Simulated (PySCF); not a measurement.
Species: C₂H₆O₂Si.
SMILES: `C=CO[SiH2]O`

Torsions of this conformer, `[CH2:1]=[CH:2][O:3][SiH2:4][OH:5]`: C1–C2–O3–Si4 27°, C2–O3–Si4–O5 -68°, H–O5–Si4–O3 179°.

The closed-shell ground state was solved at several levels (PySCF, density fitting, gas phase, non-relativistic). The structure is a single PBE0-D3(BJ)/def2-SVP conformer in the gas phase; no vibrational or solvent corrections.

```tsv
level	basis functions	HOMO (eV)	LUMO (eV)	gap (eV)	dipole (D)
PBE0/pcSseg-1	122	-6.94	0.40	7.34	1.96
wB97X-D/def2-SVPD	158	-8.87	1.67	10.54	1.81
```

**Question.** Estimate the row for wB97X-D/pcSseg-2, a basis of 271 functions; the other rows only guide the guess.

**Answer.** HOMO -8.83 eV, LUMO 1.71 eV, gap 10.54 eV, dipole 1.83 D.

**Question.** How far do the dipole and the HOMO energy spread over the levels?

**Answer.** The dipole runs from 1.81 to 1.96 D (mean 1.87 D) and the HOMO from -8.87 to -6.94 eV.

Wall times with 11 atoms in the input: PBE0/pcSseg-1 NMR shielding, 7.4 s; TDDFT wB97X-D/def2-SVPD, 26 s; wB97X-D/pcSseg-2 NMR shielding, 30 s. They ran on one thread (processor not recorded). Each time covers all that its run computed.
